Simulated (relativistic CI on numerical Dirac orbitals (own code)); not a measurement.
Radial Dirac CI calculation of Tc2+.

Command:

```sh
python run_levels.py task.json out
```

Input:

```
atom Tc  Z=43  charge=2  electrons=41
nucleus A=97  rms_radius_fm=4.4112
hamiltonian dirac-coulomb  breit=off  qed=off  c_scale=1
orbitals kli  potential=per-configuration
slater_scale 1.2
correlation none
mixing on
grid step=0.0125 r_max=67.1
scf mixing=0.4 start=green max_iterations=150 tolerance=2e-08 node_fill=0.05
configurations
  [Kr] 4d5
  [Kr] 4d4 5s
  [Kr] 4d4 5p
end
```

Output:

```
SCF 1: [Kr] 4d5
 iter      energy (Ha)   residual   last orbital (Ha)
    1     -4270.170132   2.03e+00     -2.01646
    2     -4282.075581   6.36e-01     -1.18633
    3     -4283.318851   1.20e-01     -0.98228
    4     -4283.352677   7.27e-02     -1.07372
    5     -4283.363687   1.78e-02     -1.04122
    6     -4283.363783   6.08e-04     -1.02310
    7     -4283.363826   2.40e-04     -1.02374
    8     -4283.363842   3.05e-05     -1.02376
    9     -4283.363841   2.28e-06     -1.02374
   10     -4283.363841   9.14e-07     -1.02373
   11     -4283.363841   3.85e-08     -1.02373
   12     -4283.363841   9.23e-09     -1.02373
SCF 2: [Kr] 4d4 5s
 iter      energy (Ha)   residual   last orbital (Ha)
    1     -4271.073175   1.96e+00     -1.15102
    2     -4281.898372   6.41e-01     -0.91151
    3     -4283.150010   1.19e-01     -0.83285
    4     -4283.187610   5.71e-02     -0.84763
    5     -4283.192513   1.84e-02     -0.83874
    6     -4283.192272   1.34e-03     -0.82992
    7     -4283.192238   2.73e-04     -0.82954
    8     -4283.192252   6.43e-05     -0.82935
    9     -4283.192249   1.58e-06     -0.82931
   10     -4283.192249   1.01e-06     -0.82931
   11     -4283.192249   1.36e-08     -0.82931
SCF 3: [Kr] 4d4 5p
 iter      energy (Ha)   residual   last orbital (Ha)
    1     -4270.953312   1.96e+00     -0.85873
    2     -4281.701019   6.40e-01     -0.68663
    3     -4282.954700   1.20e-01     -0.63136
    4     -4282.992167   5.23e-02     -0.63758
    5     -4282.996190   1.80e-02     -0.63231
    6     -4282.996043   6.45e-04     -0.62603
    7     -4282.996071   3.63e-04     -0.62594
    8     -4282.996071   7.58e-05     -0.62577
    9     -4282.996068   5.24e-06     -0.62574
   10     -4282.996068   1.52e-06     -0.62574
   11     -4282.996068   2.82e-08     -0.62574
   12     -4282.996068   9.26e-09     -0.62574
orbital energies (Ha): 3p3/2 -15.9239  3d3/2 -10.1250  3d5/2 -9.9857  4s -3.4792  4p1/2 -2.5278  4p3/2 -2.4223  4d3/2 -1.0347  4d5/2 -1.0237
configuration averages (Ha): Dirac-Coulomb, Breit, QED
  4d5                          -4283.363841    0.000000    0.000000
  4d4 5s                       -4283.192249    0.000000    0.000000
  4d4 5p                       -4282.996068    0.000000    0.000000
levels: no., configuration, term, J, E (cm-1), weight
   1 4d5                    6S   5/2              0.0  1.00
   2 4d5                    4G   5/2          28189.0  0.98
   3 4d5                    4G   7/2          28321.1  0.98
   4 4d5                    4G   9/2          28421.6  0.99
   5 4d5                    4G   11/2         28439.2  0.99
   6 4d5                    4P   5/2          31853.8  0.69
   7 4d5                    4P   3/2          32061.2  0.72
   8 4d5                    4P   1/2          32440.5  0.83
   9 4d5                    4D   7/2          34060.4  0.95
  10 4d5                    4D   1/2          34258.0  0.82
  11 4d5                    4D   3/2          34650.5  0.70
  12 4d5                    4D   5/2          34761.5  0.69
  13 4d5                    2I   11/2         41011.5  0.98
  14 4d5                    2I   13/2         41289.4  1.00
lowest total energy -4283.585302 Ha
end: converged
```

Against the reference input this run has: QED terms off, Breit term off, Slater scale 1.2. The reference run ends at -4279.163072 Ha with Breit and QED terms.

With so few configurations and no correlation, terms lie too far apart (by 10 to 50 % or more near neutrality), their order can be wrong, and levels of other configurations are missing. Terms and fine structure of an open d or f shell near neutrality can be off by tens of per cent either way.
